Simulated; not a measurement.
Results of a calculation; reference values are marked as such.
Isoelectronic series with 5 electrons, all held in the configuration [He] 2s2 2p1, which need not be the ground one along the series. Code: a radial shooting solver on a logarithmic mesh with Libxc functionals. Model: scalar-relativistic Kohn-Sham, r2SCAN, spin-polarised, spherical densities, finite nucleus; open shells are filled with parallel spins first (spin-orbit coupling, left out, can overturn this in heavy ions); meta-GGA in the generalised Kohn-Sham scheme; Fermi nuclear charge, rms radius of each element as measured or else 0.836 A^(1/3) + 0.57 fm. Total energies (hartree) and mean radii <r> (bohr) (* marks an orbital that is empty in some or all of the ions):

ion    E (hartree)  2p down*    2p up  2s down    2s up
B        -24.62923     2.306    2.242    1.987    1.942
Al8+    -204.24204    0.4803   0.4737   0.5388   0.5335
Sc16+   -562.26993    0.2701   0.2680   0.3114   0.3096
Cu24+  -1102.55074    0.1875   0.1865   0.2180   0.2171
Rb32+  -1831.10652    0.1432   0.1426   0.1667   0.1662
Rh40+  -2756.44421    0.1154   0.1150   0.1341   0.1338
I48+   -3890.06745   0.09635  0.09608   0.1115   0.1112
Pm56+   -5247.2450   0.08239  0.08219  0.09463  0.09446
Tm64+   -6848.1167   0.07169  0.07154  0.08154  0.08142
Ir72+   -8719.5179   0.06321  0.06309  0.07099  0.07090
At80+  -10897.5841   0.05629  0.05621  0.06221  0.06214
Np88+  -13431.6087   0.05054  0.05047  0.05471  0.05466
Md96+  -16391.7309   0.04565  0.04560  0.04814  0.04810

Timing: 13 timed runs behind this took 0.07 to 0.12 s of wall time each (median 0.08 s), on one thread (processor not recorded).
